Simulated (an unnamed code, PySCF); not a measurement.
Gas-phase reaction R1 + R2 → P1, each structure at its B3LYP-D3(BJ)/def2-TZVP stationary point, reached from a drawn start (curvature not checked).
R1, HCl (SMILES Cl) (charge 0, multiplicity 1):
```tsv
atom	x (Å)	y (Å)	z (Å)
Cl	0.0000	0.0000	0.6410
H	0.0000	0.0000	-0.6410
```
R2, NH3 (SMILES N) (charge 0, multiplicity 1):
```xyz
4

N      0.0000     0.0000     0.2791
H      0.0000     0.9428    -0.0931
H      0.8165    -0.4714    -0.0931
H     -0.8165    -0.4714    -0.0931
```
P1, ClH4N (SMILES Cl.N) (charge 0, multiplicity 1):
```xyz
6

N      0.0001     0.0000    -0.6225
H      0.9485     0.0000    -0.9805
H     -0.4742     0.8214    -0.9804
H     -0.4742    -0.8214    -0.9804
H     -0.0001     0.0000     1.1107
Cl    -0.0002     0.0000     2.4528
```

P less R. No zero-point or thermal terms. One arrangement of each flexible species, with no search for the lowest. No counterpoise correction.

Frozen-core correlation throughout.

Run with the unnamed code (Gaussian orbitals); PySCF for the D3/D4 terms. Each number belongs to the level named beside it.

Total energies in hartree:

```csv
structure,PBE/def2-TZVPPD,B3LYP-D3(BJ)/def2-TZVPPD,CCSD(T)/aug-cc-pV(T+d)Z
R1,-460.629111,-460.838316,-460.345691
R2,-56.512626,-56.591510,-56.480520
P1,-517.158756,-517.445332,-516.839163
```

### Question
Work out the reaction energy at each level in kcal/mol (1 hartree = 627.50947 kcal/mol), and say how far PBE/def2-TZVPPD lies from CCSD(T)/aug-cc-pV(T+d)Z.

### Answer
- PBE/def2-TZVPPD: (-517.158756) − (-460.629111) − (-56.512626) = -0.017019 hartree = -10.68 kcal/mol
- B3LYP-D3(BJ)/def2-TZVPPD: (-517.445332) − (-460.838316) − (-56.591510) = -0.015506 hartree = -9.73 kcal/mol
- CCSD(T)/aug-cc-pV(T+d)Z: (-516.839163) − (-460.345691) − (-56.480520) = -0.012952 hartree = -8.13 kcal/mol
PBE/def2-TZVPPD less CCSD(T)/aug-cc-pV(T+d)Z: -2.55 kcal/mol. CCSD(T)/aug-cc-pV(T+d)Z is the level counted from, the highest shown, and no exact or measured value.

The unnamed code is a program for electronic structure.
